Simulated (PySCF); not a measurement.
29Si chemical shifts

Calculated, not measured (PySCF 2.14): GFN2-xTB structure, shielding tensors at PBE0/pcSseg-1 (GIAO). One conformer, non-relativistic Hamiltonian, rapidly exchanging positions averaged, gas phase.

Shieldings were converted by a linear fit to measured shifts: 29Si: δ = 279.94 − 0.822σ (rms 8.9 ppm, 72 shifts, 25.8 ppm with the 6 outliers that the fit left out vs TMS, solution or neat liquid). Occasional misses reach two or three times the rms, and more in compound classes unlike the fitted ones.

(1) Give the 29Si shifts of `C[Si](C)(C)c1cnn[nH]1`, `CN1CC[Si@]1(N)CC#N`.

(2) Order these by 29Si shift, lowest first.
A. CC(C)n1ncc([SiH3])n1
B. C[Si@H]1C=CC(F)=C1
C. C#C[Si@@H]1C[C@@H]1CF
D. C[Si](C)(C)n1cncn1
E. FCC1=CC=C[SiH2]1
F. C[Si@H]1C=CC=C1F

## Answers

(1) 
```json
{"compound": "C[Si](C)(C)c1cnn[nH]1", "environment": "silicon bonded to 4 C", "δ (ppm)": "-17.5"}
{"compound": "CN1CC[Si@]1(N)CC#N", "environment": "silicon bonded to 2 C, 2 N, in a 4-membered ring", "δ (ppm)": "-22.2"}
```

(2) C (-120.8 ppm, silicon bonded to 3 C, H, in a 3-membered ring), A (-77.2 ppm, silicon bonded to C, 3 H), E (-45.0 ppm, silicon bonded to 2 C, 2 H, in a 5-membered ring), F (-36.7 ppm, silicon bonded to 3 C, H, in a 5-membered ring), B (-23.5 ppm, silicon bonded to 3 C, H, in a 5-membered ring), D (3.6 ppm, silicon bonded to 3 C, N).

Cost: 8 timed runs behind this (PBE0/pcSseg-1 NMR shielding; inputs of 14 to 20 atoms) took 20 s to 2.4 min of wall time each (median 66 s), on one thread of Arm Neoverse N1 or Arm Neoverse V1 (where recorded). Some hosts were shared with other jobs.
